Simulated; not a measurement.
Molecule: HgBr2, charge 0, multiplicity 1. SMILES: [Br][Hg][Br]
Geometry: optimised at B3LYP-D3(BJ)/def2-TZVP.

Property: vertical ionisation energy (to the doublet state of charge +1; each state is the SCF solution reached for its spin), in eV. Conventions: valence correlation only, UHF/UKS for unpaired electrons, spin-orbit terms neglected. The frozen core is the preceding noble-gas configuration, with the filled d and f shells of earlier blocks. Elements after Kr use the def2 effective core potentials (scalar-relativistic). CBS(X,Y): correlation extrapolated as X^-3; Hartree-Fock from the larger set.

| level | program | vertical ionisation energy (eV) |
|---|---|---|
| BHLYP/def2-TZVPD | unnamed code | 10.64 |
| CAM-B3LYP/def2-TZVPD | unnamed code | 10.72 |
| B2PLYP/def2-TZVPD | unnamed code | 10.58 |
| RI-MP2/def2-TZVPPD | unnamed code | [?] |
| RI-MP2/CBS(def2-TZVPPD,def2-QZVPPD) | unnamed code | 11.03 |
| CCSD(T)/def2-SVPD | unnamed code | [?] |

Problem. Some entries are withheld; supply them.

Solution. 
- RI-MP2/def2-TZVPPD, vertical ionisation energy (eV): 10.84
- CCSD(T)/def2-SVPD, vertical ionisation energy (eV): 10.60
